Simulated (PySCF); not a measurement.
Intended: C₂H₇FSi₂, singlet, at a GFN2-xTB geometry, PBE0/6-31G (PySCF).

Input for PySCF:
```python
from pyscf import gto, scf, dft

mol = gto.Mole()
mol.atom = '''
    Si    2.78829683   -0.02593205    0.13516085
    C     0.97804748   -0.50913762    0.32516765
    C    -0.06262537    0.19978673   -0.11127749
    Si   -1.86663289   -0.28360754    0.07881965
    F    -2.72460627    0.89126535   -0.61934547
    H     2.87936190    1.26568984   -0.54604998
    H     3.39542413    0.05980967    1.46646180
    H     3.47303392   -1.05963919   -0.64659413
    H     0.77547853   -1.44626272    0.83389859
    H     0.13866028    1.13722753   -0.62018322
    H    -2.22052043   -1.49019509   -0.65742283
    H    -2.31580946   -0.29835875    1.46493105
'''
mol.basis = '6-31g'
mol.verbose = 4
mol.build()

mf = dft.RKS(mol)
mf = mf.define_xc_('0.25*HF + 0.75*PBE, PBE', xctype='GGA')
mf.kernel()
```

Output, abridged:

```
PySCF version 2.14.0

[INPUT] verbose = 4
[INPUT] num. atoms = 12
[INPUT] num. electrons = 56
[INPUT] charge = 0
[INPUT] spin (= nelec alpha-beta = 2S) = 0
[INPUT] symmetry False subgroup None
[INPUT] Mole.unit = angstrom
[INPUT] Symbol           X                Y                Z      unit          X                Y                Z       unit  Magmom
[INPUT]  1 Si     2.788296830000  -0.025932050000   0.135160850000 AA    5.269117362693  -0.049004472349   0.255416989263 Bohr   0.0
[INPUT]  2 C      0.978047480000  -0.509137620000   0.325167650000 AA    1.848241874021  -0.962130661513   0.614477803068 Bohr   0.0
[INPUT]  3 C     -0.062625370000   0.199786730000  -0.111277490000 AA   -0.118344797750   0.377542203022  -0.210283979929 Bohr   0.0
[INPUT]  4 Si    -1.866632890000  -0.283607540000   0.078819650000 AA   -3.527424937205  -0.535940577462   0.148947551734 Bohr   0.0
[INPUT]  5 F     -2.724606270000   0.891265350000  -0.619345470000 AA   -5.148759647573   1.684247415815  -1.170393314790 Bohr   0.0
[INPUT]  6 H      2.879361900000   1.265689840000  -0.546049980000 AA    5.441205404507   2.391807156245  -1.031884912524 Bohr   0.0
[INPUT]  7 H      3.395424130000   0.059809670000   1.466461800000 AA    6.416421682440   0.113023895901   2.771211174137 Bohr   0.0
[INPUT]  8 H      3.473033920000  -1.059639190000  -0.646594130000 AA    6.563082930125  -2.002427859956  -1.221885819451 Bohr   0.0
[INPUT]  9 H      0.775478530000  -1.446262720000   0.833898590000 AA    1.465442037180  -2.733040444969   1.575839950761 Bohr   0.0
[INPUT] 10 H      0.138660280000   1.137227530000  -0.620183220000 AA    0.262029953556   2.149048573016  -1.171976432851 Bohr   0.0
[INPUT] 11 H     -2.220520430000  -1.490195090000  -0.657422830000 AA   -4.196175466701  -2.816060592272  -1.242349096736 Bohr   0.0
[INPUT] 12 H     -2.315809460000  -0.298358750000   1.464931050000 AA   -4.376245636077  -0.563816324368   2.768318475872 Bohr   0.0

nuclear repulsion = 259.561884882503
number of shells = 43
number of NR pGTOs = 186
number of NR cGTOs = 67
basis = 6-31g
ecp = {}

******** <class 'pyscf.dft.rks.RKS'> ********
method = RKS
initial guess = minao
damping factor = 0
level_shift factor = 0
DIIS = <class 'pyscf.scf.diis.CDIIS'>
diis_start_cycle = 1
diis_space = 8
diis_damp = 0
SCF conv_tol = 1e-09
SCF conv_tol_grad = None
SCF max_cycles = 50
direct_scf = True
direct_scf_tol = 1e-13
XC library pyscf.dft.libxc version 7.1.2
    S. Lehtola, C. Steigemann, M. J. T. Oliveira, and M. A. L. Marques,  SoftwareX 7, 1–5 (2018)
XC functionals = LDA,VWN
    P. A. M. Dirac,  Math. Proc. Cambridge Philos. Soc. 26, 376 (1930)
    F. Bloch,  Z. Phys. 57, 545 (1929)
    S. H. Vosko, L. Wilk, and M. Nusair,  Can. J. Phys. 58, 1200 (1980)
radial grids:
    Treutler-Ahlrichs [JCP 102, 346 (1995); DOI:10.1063/1.469408] (M4) radial grids

becke partition: Becke, JCP 88, 2547 (1988); DOI:10.1063/1.454033
pruning grids: <function nwchem_prune>
grids dens level: 3
symmetrized grids: False
atomic radii adjust function: <function treutler_atomic_radii_adjust>
small_rho_cutoff = 0
Set gradient conv threshold to 3.16228e-05
Initial guess from minao.
tot grids = 149520
init E= -743.048995552796
  HOMO = -0.195234670013877  LUMO = -0.0081624657434618  gap/eV = 5.09049
cycle= 1 E= -742.805199186393  delta_E= 0.244  |g|= 0.313  |ddm|= 3.21
  HOMO = -0.16516536692701  LUMO = 0.0156120492255158  gap/eV = 4.91920
cycle= 2 E= -742.791209330163  delta_E= 0.014  |g|= 0.395  |ddm|= 0.982
  HOMO = -0.190228446438269  LUMO = -0.0026000688500829  gap/eV = 5.10563
cycle= 3 E= -742.831031408336  delta_E= -0.0398  |g|= 0.112  |ddm|= 0.565
  HOMO = -0.181577405531479  LUMO = 0.00387932713950101  gap/eV = 5.04653
cycle= 4 E= -742.833228163108  delta_E= -0.0022  |g|= 0.033  |ddm|= 0.155
  HOMO = -0.182026537511137  LUMO = 0.00551777952983268  gap/eV = 5.10334
cycle= 5 E= -742.833416777654  delta_E= -0.000189  |g|= 0.0116  |ddm|= 0.0535
  HOMO = -0.18328625594681  LUMO = 0.00407480465117849  gap/eV = 5.09835
cycle= 6 E= -742.83345890438  delta_E= -4.21e-05  |g|= 0.0012  |ddm|= 0.0178
  HOMO = -0.183248831836206  LUMO = 0.00404964542728492  gap/eV = 5.09665
cycle= 7 E= -742.833458865569  delta_E= 3.88e-08  |g|= 0.00131  |ddm|= 0.00265
  HOMO = -0.183237916050172  LUMO = 0.00406913186160462  gap/eV = 5.09688
cycle= 8 E= -742.833459356202  delta_E= -4.91e-07  |g|= 9.9e-05  |ddm|= 0.00128
  HOMO = -0.183235858272435  LUMO = 0.00407234413600266  gap/eV = 5.09692
cycle= 9 E= -742.833459359331  delta_E= -3.13e-09  |g|= 2.5e-05  |ddm|= 0.000205
  HOMO = -0.183235920704109  LUMO = 0.00407322610501337  gap/eV = 5.09694
cycle= 10 E= -742.83345935955  delta_E= -2.2e-10  |g|= 2.74e-06  |ddm|= 4.74e-05
  HOMO = -0.183236473408873  LUMO = 0.0040726885907254  gap/eV = 5.09694
Extra cycle  E= -742.833459359549  delta_E= 1.14e-12  |g|= 4.33e-06  |ddm|= 1.08e-05
converged SCF energy = -742.833459359549
```

What went wrong, and how is it mended?

The hybrid was given through define_xc_ with an HF term. The run ends without an error, but the exact-exchange term is dropped: -742.83346 Eh against -758.66735 Eh for the correct input. Mend: mf.xc = 'pbe0'.
```diff
 mf = dft.RKS(mol)
-mf = mf.define_xc_('0.25*HF + 0.75*PBE, PBE', xctype='GGA')
+mf.xc = 'pbe0'
 mf.kernel()
```
